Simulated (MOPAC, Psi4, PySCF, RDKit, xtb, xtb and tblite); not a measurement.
Torsional profile of SMILES N#C[SiH2][SiH2]C#N, singlet. Scanned: dihedral C2–Si3–Si4–C5; all other coordinates were relaxed at B3LYP-D3(BJ)/def2-SVP. Points at φ and −φ are mirror images.

Geometry of the scan point at 90° (Å):
```
10

N      3.3536    -0.2339    -0.9839
C      2.4034    -0.3678    -0.3301
Si     0.8493    -0.5512     0.6720
Si    -0.9574     0.0020    -0.7423
C     -1.5002    -1.5686    -1.5741
N     -1.8181    -2.5703    -2.0678
H      0.7571    -1.9537     1.1507
H      0.9422     0.3982     1.8127
H     -0.5527     0.9759    -1.7875
H     -2.1130     0.5100     0.0435
```

Methods: GFN2-xTB, on its own relaxed geometries (the stored frames are those of B3LYP-D3(BJ)/def2-SVP) (xtb and tblite); MMFF94 // B3LYP-D3(BJ)/def2-SVP (RDKit); B3LYP/def2-TZVP // B3LYP-D3(BJ)/def2-SVP (Psi4); B3LYP-D3(BJ)/def2-TZVP // B3LYP-D3(BJ)/def2-SVP (Psi4); PBE/def2-TZVP // B3LYP-D3(BJ)/def2-SVP (Psi4); PBE-D3(BJ)/def2-TZVP // B3LYP-D3(BJ)/def2-SVP (Psi4); wB97M-V/def2-TZVP // B3LYP-D3(BJ)/def2-SVP (Psi4); MP2/cc-pVTZ = DF-MP2 (frozen core)/cc-pVTZ // B3LYP-D3(BJ)/def2-SVP run with Psi4; HF/cc-pVTZ // B3LYP-D3(BJ)/def2-SVP (Psi4); UFF // B3LYP-D3(BJ)/def2-SVP (RDKit); PM6, restricted, heats of formation // B3LYP-D3(BJ)/def2-SVP (MOPAC); PM3, restricted, heats of formation // B3LYP-D3(BJ)/def2-SVP (MOPAC); GFN1-xTB // B3LYP-D3(BJ)/def2-SVP (xtb); RKS-B3LYP/6-31G* = PySCF with restricted B3LYP/6-31G*, spherical d, density fitting // B3LYP-D3(BJ)/def2-SVP; RKS-B3LYP/6-311+G** = restricted B3LYP/6-311+G**, spherical d, density fitting // B3LYP-D3(BJ)/def2-SVP (PySCF); RHF/STO-3G = restricted Hartree-Fock/STO-3G // B3LYP-D3(BJ)/def2-SVP (PySCF 2.14.0); RKS-M06-2X/6-31G* = PySCF with restricted M06-2X/6-31G*, spherical d, density fitting // B3LYP-D3(BJ)/def2-SVP.

Least-squares fit of E(φ) = a0 + Σ (a_n cos nφ + b_n sin nφ), n = 1 to 4, to the 12 scan points, in kJ/mol above the lowest point of each profile (levels whose profile four harmonics don't fit are not listed):

| method | a0 | a1 | b1 | a2 | b2 | a3 | b3 | a4 | b4 | rms of fit |
|---|---|---|---|---|---|---|---|---|---|---|
| GFN2-xTB | 2.37 | 2.35 | 0.00 | 0.18 | 0.00 | 0.20 | 0.00 | 0.00 | 0.00 | 0.00 |
| MMFF94 | 4.62 | 1.73 | 0.00 | 1.14 | 0.00 | 4.11 | 0.00 | 0.03 | 0.00 | 0.03 |
| B3LYP/def2-TZVP | 4.36 | 2.84 | 0.00 | 0.69 | 0.00 | 2.20 | 0.00 | -0.06 | 0.00 | 0.02 |
| B3LYP-D3(BJ)/def2-TZVP | 3.98 | 2.26 | 0.00 | 0.51 | 0.00 | 2.25 | 0.00 | -0.01 | 0.00 | 0.02 |
| PBE/def2-TZVP | 4.09 | 2.54 | 0.00 | 0.58 | 0.00 | 2.10 | 0.00 | -0.05 | 0.00 | 0.02 |
| PBE-D3(BJ)/def2-TZVP | 3.83 | 2.17 | 0.00 | 0.47 | 0.00 | 2.13 | 0.00 | -0.03 | 0.00 | 0.02 |
| wB97M-V/def2-TZVP | 4.00 | 2.30 | 0.00 | 0.48 | 0.00 | 2.24 | 0.00 | 0.00 | 0.00 | 0.03 |
| MP2/cc-pVTZ | 3.65 | 1.69 | 0.00 | 0.35 | 0.00 | 2.34 | 0.00 | 0.00 | 0.00 | 0.02 |
| HF/cc-pVTZ | 4.60 | 3.25 | 0.00 | 0.80 | 0.00 | 2.17 | 0.00 | -0.03 | 0.00 | 0.03 |
| UFF | 3.64 | -1.32 | 0.00 | -0.03 | 0.00 | 3.20 | 0.00 | -0.11 | 0.00 | 0.13 |
| PM6 | 2.42 | 0.97 | 0.00 | 0.29 | 0.00 | 1.68 | 0.00 | -0.07 | 0.00 | 0.03 |
| PM3 | 0.89 | 0.78 | 0.00 | 0.83 | 0.00 | 0.38 | 0.00 | -0.07 | 0.00 | 0.03 |
| GFN1-xTB | 1.02 | 0.30 | 0.00 | -0.11 | 0.00 | 0.66 | 0.00 | 0.03 | 0.00 | 0.02 |
| RKS-B3LYP/6-31G* | 3.92 | 2.37 | 0.00 | 0.53 | 0.00 | 2.01 | 0.00 | -0.12 | 0.00 | 0.02 |
| RKS-B3LYP/6-311+G** | 4.41 | 3.04 | 0.00 | 0.69 | 0.00 | 2.07 | 0.00 | -0.01 | 0.00 | 0.01 |
| RHF/STO-3G | 3.35 | 2.14 | 0.00 | 0.54 | 0.00 | 1.73 | 0.00 | -0.03 | 0.00 | 0.03 |
| RKS-M06-2X/6-31G* | 3.70 | 2.25 | 0.00 | 0.38 | 0.00 | 1.84 | 0.00 | -0.04 | 0.00 | 0.03 |

MMFF94 has few fitted parameters for silicon.
